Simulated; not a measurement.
The numbers below are computed, except where a source is named.
All-electron atom: Rb3+ in [Ar] 3d10 4s2 4p3.75 5p0.25 (fractional occupations, a model configuration).

Code: a radial shooting solver on a logarithmic mesh with Libxc functionals. Model: scalar-relativistic Kohn-Sham, Wu-Cohen GGA, spin-polarised, spherical densities, finite nucleus; open shells are filled with parallel spins first (spin-orbit coupling, left out, can overturn this in heavy ions); Fermi nuclear charge, rms radius 4.2036 fm.

Energy parts (hartree):
part                       energy
total                 -2977.74854
kinetic                3049.74652
electron-nucleus      -7131.65444
Hartree                1203.17852
exchange-correlation    -99.01914

Orbitals (lengths in bohr, moments of r in powers of bohr):
orbital  occ.  eigenvalue (hartree)      <r>     <r^2>
1s up       1             -553.7840  0.04030  0.002188
1s down     1             -553.7747  0.04030  0.002188
2s up       1             -75.18162   0.1779   0.03731
2s down     1             -75.17615   0.1779   0.03731
2p up       3             -66.83216   0.1551   0.02943
2p down     3             -66.82357   0.1551   0.02943
3s up       1             -12.32495   0.5106    0.2995
3s down     1             -12.31251   0.5104    0.2992
3p up       3              -9.64533   0.5186    0.3144
3p down     3              -9.63141   0.5182    0.3137
3d up       5              -5.20597   0.5244    0.3367
3d down     5              -5.18987   0.5230    0.3343
4s up       1              -2.45416    1.384     2.163
4s down     1              -2.35995    1.382     2.162
4p up       3              -1.81290    1.555     2.750
4p down  0.75              -1.71789    1.562     2.782
4d up       0              -0.93157    2.123     5.222
4d down     0              -0.85213    2.191     5.571
4f up       0              -0.39027    4.209     20.31
5s up       0              -0.81524    3.214     11.57
5s down     0              -0.77092    3.237     11.71
5p up    0.25              -0.64731    3.728     15.58

The highest occupied level is 5p up at -17.614 eV. The configuration is held as typed, so some empty levels lie below it. Spin moment in Bohr magnetons: 2.5. The density falls to 0.001 e/bohr^3 at r = 3.45 bohr.

Cost: the run behind this took 0.28 s on one thread (processor not recorded).
